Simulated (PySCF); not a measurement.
C2HF2IO.
Cartesian coordinates in Å at the PBE0-D3(BJ)/def2-SVP level; atoms count from 1:
```
atom  x, y, z in Å
O1     1.3535    1.0968   -0.6984
C2     0.8255    0.2262   -0.1100
I3     1.9089   -1.2748    1.0242
C4    -0.6961   -0.0184   -0.0969
F5    -1.1274   -0.1380    1.1638
F6    -1.2994    1.0214   -0.6742
H7    -0.9243   -0.9446   -0.6565
```

Level of theory: PySCF 2.14.0, PBE0-D3(BJ)/def2-SVP geometry optimisation, gas phase, def2 core potentials past Kr.

Masses are those of the commonest isotopes; rigid-rotor values at the optimised geometry. The values belong to one conformer with, in the numbering `[O:1]=[C:2]([I:3])[CH:4]([F:5])[F:6]`, O1–C2–C4–F5 -129°.

**Question.** What are A, B and C (GHz)?

**Answer.** Ia = 110.67, Ib = 499.10, Ic = 593.09 u·Å²; 505379 MHz·u·Å²/I gives 4566, 1013 and 852.1 MHz, that is A = 4.5664, B = 1.0126, C = 0.8521 GHz.

**Question.** What kind of rotor is it?

**Answer.** A near-prolate asymmetric top. Ray's parameter κ = (2B − A − C)/(A − C) = -0.914; −1 is the prolate and +1 the oblate limit.

**Question.** What does the inertial defect say?

**Answer.** Not planar: Δ = Ic − Ia − Ib = -16.68 u·Å². For a rigid frame Δ = −2 Σ m c², so Σ m c² = 8.34 u·Å² lies off the ab plane: 2.09 from hydrogen and 6.26 from heavier atoms. The atom farthest from that plane is 1.44 Å away.

**Question.** Where do the levels up to J = 3 lie, in cm⁻¹?

**Answer.** Above 0(0,0):
J = 1: 1(0,1) 0.0622, 1(1,1) 0.1807, 1(1,0) 0.1861
J = 2: 2(0,2) 0.1864, 2(1,2) 0.2998, 2(1,1) 0.3158, 2(2,1) 0.6715, 2(2,0) 0.6717
J = 3: 3(0,3) 0.3723, 3(1,3) 0.4782, 3(1,2) 0.5104, 3(2,2) 0.8581, 3(2,1) 0.8590, 3(3,1) 1.4643, 3(3,0) 1.4643

**Question.** Which lines would a microwave search look for?

**Answer.** The dipole components are |μa| = 0.24 D, |μb| = 0.97 D, |μc| = 1.43 D. Intensities carry the squares of the components, which stand as 0.03 : 0.45 : 1.00 (a : b : c). Some lines, for components of 0.1 D or more:

| type | branch | J(Ka,Kc) | MHz | lower level (cm⁻¹) |
| --- | --- | --- | --- | --- |
| a | Q | 2(1,1) ← 2(1,2) | 481 | 0.300 |
| b | Q | 1(1,0) ← 1(0,1) | 3714 | 0.062 |
| a | R | 2(0,2) ← 1(0,1) | 3724 | 0.062 |
| b | Q | 3(1,2) ← 3(0,3) | 4139 | 0.372 |
| a | R | 3(1,3) ← 2(1,2) | 5350 | 0.300 |
| a | R | 3(2,2) ← 2(2,1) | 5594 | 0.671 |
| b | R | 3(1,3) ← 2(0,2) | 8749 | 0.186 |
| b | Q | 3(2,1) ← 3(1,2) | 10451 | 0.510 |
| c | Q | 2(2,1) ← 2(1,1) | 10662 | 0.316 |
| c | R | 2(2,1) ← 1(1,1) | 14712 | 0.181 |
| b | R | 3(3,0) ← 2(2,1) | 23768 | 0.671 |

**Question.** Estimate the classical rotational partition function at 25 K, 200 K and 500 K.

**Answer.** Point group C1, symmetry number σ = 1; q = (√π/σ)·√((kT/h)³/(ABC)), k/h = 20836.6 MHz/K: 10600 at 25 K, 240000 at 200 K, 950000 at 500 K.

Not checked by PBE0-D3(BJ)/def2-SVP frequencies. No vibrational averaging or centrifugal distortion is included, and the geometry carries the error of its method. Quadrupole hyperfine structure (127I) is left out.

The PBE0-D3(BJ)/def2-SVP geometry optimisation behind this (7 atoms in its input) took 32 s on one thread of Arm Neoverse V1, with a peak memory of 0.42 GiB. The host was shared with other jobs.
